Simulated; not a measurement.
Reactions of `[OH][Al]([Cl])[Br]`.

Program: an electronic-structure code. Geometries: PBE0-D4/def2-TZVP. ΔE: electronic, gas phase. CCSD(T)/CBS is the MP2 limit (def2-TZVPP, def2-QZVPP) plus CCSD(T) − MP2 in def2-TZVPP, frozen cores. This one scheme is used for every species. def2 core potentials past Kr. For Br, Ga, Ge, Nb, Se, Zr outer-core shells are correlated without core-valence functions, which leaves a few kJ/mol of doubt a bond. Scalar relativity is left out up to krypton. Each species was taken in one conformer, which may not be the lowest.

```csv
reaction,CCSD(T)/CBS(def2) (kcal/mol)
`[OH][Al]([Cl])[Br]` + `C[N](C)[Ge][Cl]` → `[Cl][Al]([Cl])[Br]` + `C[N](C)[Ge][OH]`,8.6
`[OH][Al]([Cl])[Br]` + `N[CH](O)[GeH3]` → `[NH2][Al]([OH])[Br]` + `O[CH](Cl)[GeH3]`,11.0
`[OH][Al]([Cl])[Br]` + `CC[Si]OC` → `C[O][Al]([OH])[Br]` + `CC[Si]Cl`,6.0
`[OH][Al]([Cl])[Br]` + `C=C[SiH](Cl)Br` → `[OH][Al]([Br])[Br]` + `C=C[SiH](Cl)Cl`,-0.7
`[OH][Al]([Cl])[Br]` + `[SiH3]OBCl` → `[OH][Al]([Br])[O][SiH3]` + `ClBCl`,13.5
`[OH][Al]([Cl])[Br]` + `[OH][Nb]([F])([F])([F])[F]` → `[F][Al]([Cl])[Br]` + `[OH][Nb]([OH])([F])([F])[F]`,-3.0
`[OH][Al]([Cl])[Br]` + `C[CH2][GaH][NH2]` → `C[CH2][Al]([Cl])[Br]` + `[NH2][GaH][OH]`,?
`[OH][Al]([Cl])[Br]` + `[GaH3]` → `[OH][AlH][Cl]` + `[GaH2][Br]`,?
`[OH][Al]([Cl])[Br]` + `[F][Zr]([F])([F])[SeH]` → `[OH][Al]([F])[Br]` + `[F][Zr]([F])([Cl])[SeH]`,?
`[OH][Al]([Cl])[Br]` + `OC[SiH2]S` → `[SH][Al]([Cl])[Br]` + `OC[SiH2]O`,-1.4
```

Problem. Fill in the missing values. (An estimate is asked.)

Solution. Computed: `[OH][Al]([Cl])[Br]` + `C[CH2][GaH][NH2]` → `C[CH2][Al]([Cl])[Br]` + `[NH2][GaH][OH]`: +14.7 kcal/mol; `[OH][Al]([Cl])[Br]` + `[GaH3]` → `[OH][AlH][Cl]` + `[GaH2][Br]`: +2.4 kcal/mol; `[OH][Al]([Cl])[Br]` + `[F][Zr]([F])([F])[SeH]` → `[OH][Al]([F])[Br]` + `[F][Zr]([F])([Cl])[SeH]`: -1.9 kcal/mol.

Largest T1 diagnostic: 0.020, for `[OH][Nb]([F])([F])([F])[F]`.

Wall-clock times of runs on species here (4 to 13 atoms): PBE0-D4/def2-TZVPP single point (31 runs), 0.75 to 12 s each; MP2/def2-QZVPP single point (26 runs), 6 to 67 s each; PBE0-D4/def2-TZVP relaxation (31 runs), 2.3 s to 2 min each; PBE0-D4/def2-TZVP vibrational analysis (30 runs), 13 s to 8.3 min each. They ran on 2 to 4 threads of various AMD EPYC, Arm Neoverse and Intel Xeon processors (where recorded). Some hosts were shared, so the times are rough. The program was a development build.
